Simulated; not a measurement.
Trial structure: ClH3Si3, drawn as [Si]=[Si]([SiH3])Cl.

```xyz
7

Cl     2.3557    -1.6471    -0.0591
Si     2.0747     1.9122    -0.0726
Si    -1.0396    -0.0639     0.0309
Si     1.1871     0.0899    -0.0354
H     -1.5384     0.6025     1.2429
H     -1.6089     0.5878    -1.1578
H     -1.4306    -1.4813     0.0511
```
Charge 0, spin multiplicity 1.

Method: PBE/def2-TZVP, restricted.

After 13 energy evaluations the energy has fallen by 11.1 kcal/mol and the intended bonds are there. The end point (Cs): first-order saddle, 106i cm⁻¹. The lowest imaginary mode moves mainly H7, H5, H6. The symmetry of the start probably held the run here.
Displaced along the imaginary mode, the structure relaxes by a further 12.1 kcal/mol and now it rearranges. Newly counted as bonds: Si2–Si3 (4.20 → 2.47 Å). The end point (Cs): minimum.

Final geometry:
```xyz
7

Cl     2.1030    -1.4421     1.7468
Si     1.1837     1.2743    -1.2979
Si    -0.8423     0.2446    -0.3383
Si     1.5760    -0.1204     0.2599
H     -0.7036    -0.7750     0.7883
H     -1.7264     1.3084     0.2366
H     -1.5908    -0.4898    -1.4078
```

Another start of this set ends 7.97 kcal/mol lower at this level (Cl[Si@@H]1[Si][SiH2]1; C1). Bonds are judged by distance (1.2 times the sum of covalent radii, 1.32 for bridging hydrogen, 1.5 where pieces are held stiffly; atoms across a flat four-ring of two O, N, S or halogen bridges, and doubly bridged s-block atoms, are not joined).
